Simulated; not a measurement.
No83+, 19 electrons, occupied as [Ar] 3d1 (the NIST ground configuration).

Calculated with a radial shooting solver on a logarithmic mesh with Libxc functionals: scalar-relativistic Kohn-Sham, PBE, spin-unpolarised, spherical densities, point nucleus.

Energy parts (hartree):
part                       energy
total                 -27684.7093
kinetic                36354.4725
electron-nucleus      -66171.7073
Hartree                 2417.1885
exchange-correlation    -284.6630

Orbitals (lengths in bohr, moments of r in powers of bohr; r(max) is where P^2 peaks):
orbital  occ.  eigenvalue (hartree)  <1/r>      <r^2>      <r>    r(max)
1s          2             -5811.155  151.4  0.0001913  0.01157  0.006595
2s          2             -1351.880  35.91   0.002786  0.04827   0.04060
2p          6             -1129.360  27.82   0.002653  0.04650   0.03597
3s          2             -525.2362  13.75    0.01651   0.1201    0.1130
3p          6             -462.3690  11.52    0.01799   0.1246    0.1172
3d          1             -424.3810  10.54    0.01450   0.1121   0.09475

The highest occupied level is 3d at -11548.0 eV. For comparison, the ionisation energy in NIST's Atomic Spectra Database is 11840 eV (theoretical). In exact Kohn-Sham theory the highest level is minus the ionisation energy, but local and semilocal functionals leave it too shallow, through self-interaction and a potential that decays too fast; potentials with the right tail come closer. Summed over all electrons, <r^2> = 0.1773 bohr^2, which gives a Langevin (diamagnetic) susceptibility term of -0.14 x 10^-6 cm^3/mol. The density falls to 0.001 e/bohr^3 at r = 0.42 bohr.

Beside tabulated values, note that spin-unpolarised runs miss the spin-polarisation part of the exchange energy of open shells, and scalar-relativistic runs lack spin-orbit coupling.

Cost: the calculation behind this took 0.07 s on one thread (processor not recorded).
